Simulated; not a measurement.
Reactions of C4H6BF, SMILES `BC=C(F)C=C`.

Program: an electronic-structure code. Geometries: PBE0-D4/def2-TZVP. ΔE: electronic, gas phase. CCSD(T)/CBS adds triple-zeta CCSD(T) − MP2 to the extrapolated MP2 energy (def2 sets, frozen cores). This one scheme is used for every species. Double bonds are as drawn, so ΔE can hold a change between cis and trans. DFT in def2-TZVPP. B3LYP here is the variant with VWN-RPA as its local correlation; programs differ in this. For As, Ga outer-core shells are correlated without core-valence functions, which leaves a few kJ/mol of doubt a bond. Scalar relativity is left out up to krypton. One conformer a species, not always the lowest.

| reaction | MP2/CBS(def2) (kJ/mol) | B3LYP-D4 (kJ/mol) |
| --- | --- | --- |
| `B/C=C(\F)C=C` + `N[AsH2]` → `B[AsH]N` + `C=CC(=C)F` | 18 | 25 |
| `B/C=C(\F)C=C` + `O[SiH](O)[SiH3]` → `BO[SiH](O)[SiH3]` + `C=CC(=C)F` | -98 | -101 |
| `B/C=C(\F)C=C` + H₂O → `B/C=C(/O)F` + ethylene | 38 | 24 |
| `B/C=C(\F)C=C` + CH₃OH → `BOC` + `C=CC(=C)F` | -112 | -115 |
| `B/C=C(\F)C=C` + SiH₄ → `B/C=C(\F)[SiH3]` + ethylene | 20 | 23 |
| `B/C=C(\F)C=C` + `[BH2][GaH][F]` → `[BH2][Ga]([BH2])[F]` + `C=CC(=C)F` | 56 | 58 |
| `B/C=C(\F)C=C` + `N=C(O)[SiH3]` → `B/N=C(/O)[SiH3]` + `C=CC(=C)F` | -72 | -81 |
| `B/C=C(\F)C=C` + `N#CO` → `BOC#N` + `C=CC(=C)F` | -88 | -87 |

**Question.** Give the CCSD(T)/CBS values in the same order. (Best estimate.)

**Answer.** The calculation gave: 15, -102, 32, -115, 17, 49, -72, -91 kJ/mol.

Largest T1 diagnostic: 0.016, for `BOC#N`.

Wall-clock times of runs on species here (3 to 12 atoms): PBE0-D4/def2-TZVPP single point (19 runs), 0.2 to 11 s each on 2 to 4 threads; PBE0-D4/def2-TZVP vibrational analysis (16 runs), 0.8 s to 5.3 min each on 2 to 4 threads, plus one NVIDIA H100 GPU for one of the runs. They ran on various AMD EPYC, Arm Neoverse and Intel Xeon processors (where recorded). Some hosts and some GPUs were shared, and the program was a development build.
